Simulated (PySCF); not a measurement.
# Static response to an electric field

Species: C4H8O2Si2.
Structure used (GFN2-xTB), in Å, numbered top down from 1:
```xyz
16
C4H8O2Si2 angstrom
C     -3.0779    1.6265    1.4676
C     -2.3045    1.0096    0.7848
Si    -1.0606    0.0454   -0.2232
O     -1.8710   -1.2189   -0.8878
O     -0.5829    0.9340   -1.4990
Si     0.7921   -0.5362    1.0032
C      2.4270   -0.6094    0.0678
C      2.6230   -0.1570   -1.1613
H     -3.7595    2.1725    2.0554
H     -2.2898   -1.8767   -0.3437
H     -1.1763    1.0761   -2.2330
H      0.9847    0.3818    2.1394
H      0.6112   -1.8741    1.6096
H      3.2681   -1.0481    0.5948
H      3.5828   -0.2096   -1.6555
H      1.8262    0.2930   -1.7306
```

Level: PBE0/def2-SVPD (PySCF), static field, nuclei fixed, core orbitals frozen in the response. The polarisability tensor in these axes (au):

```
x   121.38 -13.00 -14.39
y   -13.00  90.49   1.67
z   -14.39   1.67 106.31
```

Problem. What are the eigenvalues, a third of the trace, and Δα (Δα² = ½Σ(αi − αj)² over the three pairs)?

Solution. Principal values 85.06, 99.63 and 133.50 au; mean 106.06 au = 15.72 Å³ = 17.49 × 10⁻⁴⁰ C²·m²/J; Δα = 43.04 au (41 % of the mean).

Problem. What is the dipole moment, and where does it point?

Solution. (-1.05, -0.32, 0.23) D, 1.12 D in size, pointing from the negative to the positive side. Measured along this direction, the outermost atoms are H15 at the negative end and H9 at the positive end.

Problem. Traceless (Buckingham) quadrupole moment about the centre of nuclear charge: eigenvalues?

Solution. -6.90, -0.26, 7.16 D·Å. The values depend on the origin, since the dipole doesn't vanish. The electronic extent ⟨r²⟩ about the same centre is 1599 bohr², a root-mean-square distance of 2.43 Å for the 76 electrons.

Problem. Rayleigh depolarisation ratio (linearly polarised light, static tensor)?

Solution. ρ = 3Δα²/(45ᾱ² + 4Δα²) = 5557.7/(506213 + 7410.2) = 0.0108.

Problem. Orientational against electronic polarisability at 500 K (dilute gas, rigid molecules)?

Solution. In Gaussian units μ²/3kT = 6.11 Å³ against 15.72 Å³, a ratio of 0.39; the Debye molar polarisation (4π/3)N_A(α + μ²/3kT) is 55.1 cm³/mol, leaving out the vibrational part.

The structure is a single GFN2-xTB conformer in the gas phase; no vibrational or solvent corrections.

Cost: the TDDFT PBE0/def2-SVPD run behind this (16 atoms in its input) took 81 s of wall time on one thread of Intel Xeon at 2.7 GHz, with a peak memory of 0.98 GiB. The host was shared, so the time is rough.
